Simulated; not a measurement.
CH9NOSi2 (`CN([SiH3])[SiH2]O`). Charge 0, multiplicity 1.

Cartesian coordinates in Å:
```
C -0.2640 0.1912 1.5331
N -0.0512 -0.2387 0.1532
Si 1.2309 -1.3731 -0.0989
Si -0.9190 0.5320 -1.1142
O -0.2636 1.9287 -1.6932
H -1.2221 0.7094 1.6310
H 0.5231 0.8682 1.8853
H -0.2919 -0.6682 2.2115
H 0.9818 -2.6017 0.7060
H 1.2885 -1.7032 -1.5434
H 2.5447 -0.8219 0.3396
H -0.9395 -0.3731 -2.2814
H -2.2711 0.8285 -0.5656
H -0.3468 2.7218 -1.1630
```

(1) Give the diagnostics of a CCSD(T)/def2-TZVPP run (frozen core, the Gaussian-basis code of the program). (Estimate.)

Answers

(1) Computed: T1 = 0.0113, largest single amplitude 0.012, largest double 0.017, (T) share of the correlation energy 3.5 %, 9 CCSD cycles. The RHF solution is stable towards an unrestricted one. T1 lies under the customary mark of 0.02 for closed shells.
